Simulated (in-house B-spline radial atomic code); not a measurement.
Radial electron density of Es²⁺, [Rn] 5f11. Method: scalar-relativistic (X2C) r2SCAN0, spin-polarised, spherical fractional occupations, Fermi nucleus of rms radius 5.85048 fm. Calculated with a B-spline radial code for spherical atoms.

Caution: exact exchange at fractional occupations of open shells leaves self-interaction of up to several eV.

One-electron X2C: radii and densities carry no picture-change correction, so inner-shell <1/r> comes out high (for 1s by about 2 % at Z = 33, 5 % at 54, 10 % at 75, 30 % at 118) and <r> low.

Columns: r (bohr), 4πr²n(r) (electrons per bohr), bar.

```
0.000202    10.14 ##
0.000251    13.13 ###
0.000312    16.84 ####
0.000388    21.44 #####
0.000483    27.13 ######
0.000601    34.09 ########
0.000747    42.46 #########
0.000929    52.49 ############
 0.00115    64.01 ##############
 0.00144    77.97 #################
 0.00179    93.05 #####################
 0.00222      109 ########################
 0.00276    125.3 ############################
 0.00343    140.4 ###############################
 0.00427    152.5 ##################################
 0.00531    159.6 ###################################
  0.0066      160 ###################################
  0.0082    153.4 ##################################
  0.0102    141.9 ###############################
  0.0127    130.6 #############################
  0.0158    127.2 ############################
  0.0196    137.7 ##############################
  0.0244    162.1 ####################################
  0.0303    188.6 ##########################################
  0.0377    199.5 ############################################
  0.0469    185.4 #########################################
  0.0583    161.4 ####################################
  0.0725    158.2 ###################################
  0.0902    181.9 ########################################
   0.112    193.2 ###########################################
   0.139    162.5 ####################################
   0.173    125.9 ############################
   0.216    131.8 #############################
   0.268    144.2 ################################
   0.333    112.4 #########################
   0.414    66.41 ###############
   0.515    50.51 ###########
   0.641    48.91 ###########
   0.797    38.52 ########
   0.991    25.83 ######
    1.23    17.57 ####
    1.53    11.27 ##
     1.9    5.857 #
    2.37    2.191 
    2.94   0.5906 
    3.66   0.1069 
    4.55  0.01353 
    5.66 0.001201
```

On this grid the curve has 4 maxima, near 0.0066, 0.0377, 0.112, 0.268 bohr.

The 6p up radial function P(r) = rR(r), positive near the nucleus:

```tsv
r (bohr)	P
0.000312	0.001037
0.000483	0.001814
0.000747	0.003191
0.00115	0.005652
0.00179	0.01029
0.00276	0.01859
0.00427	0.03359
0.0066	0.05919
0.0102	0.09886
0.0158	0.149
0.0244	0.1825
0.0377	0.1365
0.0583	-0.04427
0.0902	-0.2349
0.139	-0.08503
0.216	0.3112
0.333	0.06187
0.515	-0.4906
0.797	0.07148
1.23	0.8812
1.9	0.7343
2.94	0.2313
4.55	0.02388
```

Time and hardware: the run behind this took 0.88 s of wall time on one thread (processor not recorded).
